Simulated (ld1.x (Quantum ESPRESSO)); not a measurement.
## u(r) = r·R(r): atom against pseudo-atom (curium (Cm))

Columns: radius, all-electron u(r) and pseudo u(r) of the 5f shell (level -6.81 eV) of curium in the configuration [Xe] 4f14 5d10 5f7 6s2 6p6 6d1 7s2 7p0; PBEsol, scalar-relativistic, PAW scheme, ld1.x (Quantum ESPRESSO) 7.5.

```csv
r (bohr),all-electron,pseudo
0.205,0.4949,-0.0147
0.410,-0.0380,-0.1772
0.615,-0.6920,-0.5547
0.820,-0.9496,-0.8925
1.025,-0.9521,-0.9550
1.230,-0.8520,-0.8520
1.435,-0.7256,-0.7256
1.640,-0.6038,-0.6038
1.845,-0.4970,-0.4970
2.050,-0.4074,-0.4074
2.255,-0.3337,-0.3337
2.460,-0.2738,-0.2738
2.665,-0.2253,-0.2253
2.870,-0.1861,-0.1861
3.075,-0.1542,-0.1542
3.280,-0.1283,-0.1283
3.485,-0.1071,-0.1071
3.690,-0.0897,-0.0897
3.895,-0.0752,-0.0752
4.100,-0.0633,-0.0633
4.305,-0.0533,-0.0533
4.510,-0.0450,-0.0450
4.715,-0.0380,-0.0380
4.920,-0.0321,-0.0321
5.125,-0.0272,-0.0272
5.330,-0.0230,-0.0230
```

Question: How many radial nodes do the two functions have?

Answer: The all-electron 5f function has n − l − 1 = 1; the pseudo-wave has 0, since the states of the same l below it are removed with the core.

Question: At about which radius was the pseudo-wave matched?

Answer: 1.25 bohr, where the columns begin to agree (steps of 0.20 bohr).

Question: Is the pseudo-wave norm-conserving?

Answer: No, it belongs to a PAW set: the norm inside the radius is not constrained, and the difference is carried by the augmentation charge.

The calculation behind this took 1.8 s (wall time) on one thread (processor not recorded).
